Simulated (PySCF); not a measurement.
CH4OSn (SMILES [CH3][Sn][OH]), singlet, at a GFN2-xTB geometry (such geometries of metal compounds can be far from the true shape) (core potentials on Sn).

PySCF was given this input:
```python
from pyscf import gto, scf, dft, solvent

mol = gto.M(
    atom='''
Sn    0.091515   -0.079954    0.383875
C     0.305278    1.690733   -1.014162
H    -0.358589    2.512080   -0.732502
H     0.043447    1.385743   -2.026546
H     1.320207    2.095599   -1.034065
O    -0.790653   -1.249615   -1.052311
H    -1.087260   -2.143209   -0.897167
''',
    basis='def2-svp',
    ecp={'Sn': 'def2-svp'},
    charge=0,
    spin=0,
    verbose=3,
)

mf = dft.RKS(mol)
mf.xc = 'pbe0'
mf = mf.PCM()
mf.with_solvent.method = 'IEF-PCM'
mf.with_solvent.eps = 4.7113
mf.with_solvent.r_probe = 0.5
mf.kernel()
```

Q: What does this run give for the nuclear repulsion energy, dipole moment, Mulliken (on the basis functions themselves) charges in atom order?

A: 
```yaml
nuclear_repulsion_energy: 119.7061 Eh
dipole_moment: 1.75 D
Mulliken (on the basis functions themselves) charges in atom order: Sn1 0.58, C2 -0.43, H3 0.06, H4 0.07, H5 0.06, O6 -0.53, H7 0.18
```
